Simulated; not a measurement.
Values are calculated unless marked as measured or tabulated.
All-electron atom: neutral moscovium in [Rn] 5f14 6d10 7s2 7p3 (a chosen configuration; the ground configuration is not known). Code: a radial shooting solver on a logarithmic mesh with Libxc functionals. Model: Dirac Kohn-Sham, PBE, spin-unpolarised, spherical densities, finite nucleus; open shells are shared between the two j in proportion to 2j + 1; Fermi nuclear charge, rms radius 6.1 fm (estimated from 0.836 A^(1/3) + 0.57 fm).

Unscreened Slater integrals over Kohn-Sham orbitals (cm^-1). Large and small components are both included.

integral,value
"F0(7p3/2,7p3/2)",54794
"F2(7p3/2,7p3/2)",28917
"F0(7p3/2,7p1/2)",63296
"G2(7p3/2,7p1/2)",26463
"F0(7p3/2,7s1/2)",66261
"G1(7p3/2,7s1/2)",25135
"F0(7p3/2,6d5/2)",69001
"F2(7p3/2,6d5/2)",20711
"G1(7p3/2,6d5/2)",8108.7
"G3(7p3/2,6d5/2)",6578.3
"F0(7p1/2,7p1/2)",79266
"F0(7p1/2,7s1/2)",86183
"G1(7p1/2,7s1/2)",57132
"F0(7p1/2,6d5/2)",93790
"G3(7p1/2,6d5/2)",21292
"F0(7s1/2,7s1/2)",95679
"F0(7s1/2,6d5/2)",107490
"G2(7s1/2,6d5/2)",38203
"F0(6d5/2,6d5/2)",130260
"F2(6d5/2,6d5/2)",69602
"F4(6d5/2,6d5/2)",46918

Cost: the calculation behind this took 0.29 s on one thread (processor not recorded).
